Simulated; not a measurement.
`CO[SiH](F)N=C=O` and `B[SiH](F)OC` differ in one atom or group.

PBE0-D4/def2-TZVP geometries, multiplicity 1. Each molecule was computed in one conformer, which needn't be the lowest.

| property | `CO[SiH](F)N=C=O` |
| --- | --- |
| HOMO energy (ωB97M-V/def2-TZVPP) / eV | -11.29 |
| zero-point energy (PBE0-D4/def2-TZVP) / kJ/mol | 181.6 |
| HOMO energy (PBE/def2-TZVPP) / eV | -7.37 |
| LUMO energy (PBE/def2-TZVPP) / eV | -0.62 |
| HOMO–LUMO gap (B3LYP/def2-TZVPP) / eV | 8.80 |
| HOMO–LUMO gap (PBE0/def2-TZVPP) / eV | 9.31 |

Task: What does the change do to each property? (Estimate.)

Result: the program gave:
```json
{"property": "HOMO energy (ωB97M-V/def2-TZVPP) / eV", "`B[SiH](F)OC`": "-10.53", "shift": "0.76"}
{"property": "zero-point energy (PBE0-D4/def2-TZVP) / kJ/mol", "`B[SiH](F)OC`": "195.3", "shift": "13.7"}
{"property": "HOMO energy (PBE/def2-TZVPP) / eV", "`B[SiH](F)OC`": "-6.99", "shift": "0.38"}
{"property": "LUMO energy (PBE/def2-TZVPP) / eV", "`B[SiH](F)OC`": "-3.63", "shift": "-3.01"}
{"property": "HOMO–LUMO gap (B3LYP/def2-TZVPP) / eV", "`B[SiH](F)OC`": "5.35", "shift": "-3.45"}
{"property": "HOMO–LUMO gap (PBE0/def2-TZVPP) / eV", "`B[SiH](F)OC`": "5.74", "shift": "-3.57"}
```

With PBE0 the HOMO rises by 0.62 eV and the LUMO falls by 2.96 eV, so the gap narrows by about 3.58 eV. PBE moves the HOMO by 0.38 eV and ωB97M-V by 0.76 eV.

B3LYP here is the variant with VWN-RPA as its local correlation; programs differ in this.

Positive LUMOs are unbound, so they and the gaps depend on the basis.

Wall times of runs on species here (11 atoms): B97M-V/def2-TZVPP single point (2 runs), 7.5 to 12 s each on 2 to 4 threads, plus one NVIDIA H100 GPU for one of the runs; PBE0-D4/def2-TZVP vibrational analysis (2 runs), 68 s to 2 min each on 2 to 4 threads, plus one NVIDIA H100 GPU for one of the runs. The processor was AMD EPYC 7R13 (where recorded). Some hosts and some GPUs were shared with other jobs. The program was a development build.
